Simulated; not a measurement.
Input (B3LYP-D3(BJ)/def2-TZVP):

Input:
```yaml
crystal:
  periodic: [false, false, false]
  atoms:
    - {symbol: B, position_ang: [0.26415818, -0.28134054, 0.50009006]}
    - {symbol: F, position_ang: [0.89668547, 0.12462407, -0.75882423]}
    - {symbol: F, position_ang: [-1.12051100, 0.13785431, 0.26184644]}
basis:
  gaussian:
    orbitals: def2-TZVP
hamiltonian:
  xc: b3lyp
  dispersion: d3bj
total_charge: -1
relax: {f_tol: 0.002, max_steps: 150}
```

End of the output:

```
these checks for a lower state are left out or cut short: starts, cluster_reference, orbital_swaps, neighbouring_geometries, increment
integrals: 0.01 GiB planned
481 factors; their error is unknown
mean field: 0.19 GiB planned
mean field evaluation 32: about -6114.6584 eV, gradient 2.1e-5 eV
mean field -6114.65842777 eV, -224.7095525562 hartree, gradient 2.1e-5 eV, S^2 0.000000; 0 other end points of the search recorded, 0 dependent functions left out
the calculation of the forces begins
reference -6114.65861983 eV, -224.7095596142 hartree; 12, 12 occupied and 81, 81 virtual orbitals, 481 factors
relax step   3: F+E_penalty+E_count = -6114.69349852 eV  Δ(F+E_penalty+E_count) = -4.660e-2 eV  max|allowed force component| = 5.058e-1 eV/Å  Δτ_max = 0.0429 Å  (27 SCF iters, accepted)
these checks for a lower state are left out or cut short: starts, cluster_reference, orbital_swaps, neighbouring_geometries, increment
integrals: 0.01 GiB planned
481 factors; their error is unknown
mean field: 0.19 GiB planned
mean field -6114.66631589 eV, -224.7098424392 hartree, gradient 7.0e-6 eV, S^2 0.000000; 0 other end points of the search recorded, 0 dependent functions left out
the calculation of the forces begins
reference -6114.66650770 eV, -224.7098494882 hartree; 12, 12 occupied and 81, 81 virtual orbitals, 481 factors
relax step   4: F+E_penalty+E_count = -6114.70134717 eV  Δ(F+E_penalty+E_count) = -7.849e-3 eV  max|allowed force component| = 4.765e-2 eV/Å  Δτ_max = 0.0149 Å  (30 SCF iters, accepted)
these checks for a lower state are left out or cut short: starts, cluster_reference, orbital_swaps, neighbouring_geometries, increment
integrals: 0.01 GiB planned
481 factors; their error is unknown
mean field: 0.19 GiB planned
mean field -6114.66639112 eV, -224.7098452040 hartree, gradient 2.6e-5 eV, S^2 0.000000; 0 other end points of the search recorded, 0 dependent functions left out
the calculation of the forces begins
reference -6114.66658308 eV, -224.7098522581 hartree; 12, 12 occupied and 81, 81 virtual orbitals, 481 factors
relax step   5: F+E_penalty+E_count = -6114.70142000 eV  Δ(F+E_penalty+E_count) = -7.283e-5 eV  max|allowed force component| = 5.850e-3 eV/Å  Δτ_max = 0.0021 Å  (29 SCF iters, accepted)
these checks for a lower state are left out or cut short: starts, cluster_reference, orbital_swaps, neighbouring_geometries, increment
integrals: 0.01 GiB planned
481 factors; their error is unknown
mean field: 0.19 GiB planned
mean field -6114.66639331 eV, -224.7098452843 hartree, gradient 3.8e-5 eV, S^2 0.000000; 0 other end points of the search recorded, 0 dependent functions left out
the calculation of the forces begins
reference -6114.66658523 eV, -224.7098523375 hartree; 12, 12 occupied and 81, 81 virtual orbitals, 481 factors
relax step   6: F+E_penalty+E_count = -6114.70142323 eV  Δ(F+E_penalty+E_count) = -3.230e-6 eV  max|allowed force component| = 1.110e-3 eV/Å  Δτ_max = 0.0004 Å  (20 SCF iters, accepted)
integrals: 0.01 GiB planned
481 factors; their error is unknown
mean field: 0.19 GiB planned
mean field evaluation 64: about -6114.6664 eV, gradient 1.4e-2 eV
mean field -6114.66639331 eV, -224.7098452843 hartree, gradient 3.8e-5 eV, S^2 0.000000; 1 other end points of the search recorded, 0 dependent functions left out
the calculation of the forces begins
reference -6114.66658523 eV, -224.7098523375 hartree; 12, 12 occupied and 81, 81 virtual orbitals, 481 factors
Total energy: -6114.70161516 eV, -224.7111396636 hartree
Atom 0 at     0.239933    -0.254767     0.451876 Å, force    -0.000476     0.000522    -0.000946 eV/Å
Atom 1 at     0.884767     0.111495    -0.722559 Å, force     0.001110    -0.000266     0.000032 eV/Å
Atom 2 at    -1.084367     0.124409     0.273795 Å, force    -0.000634    -0.000255     0.000914 eV/Å
Dipole moment:    -0.307982     0.337886    -0.613057 e Å
```
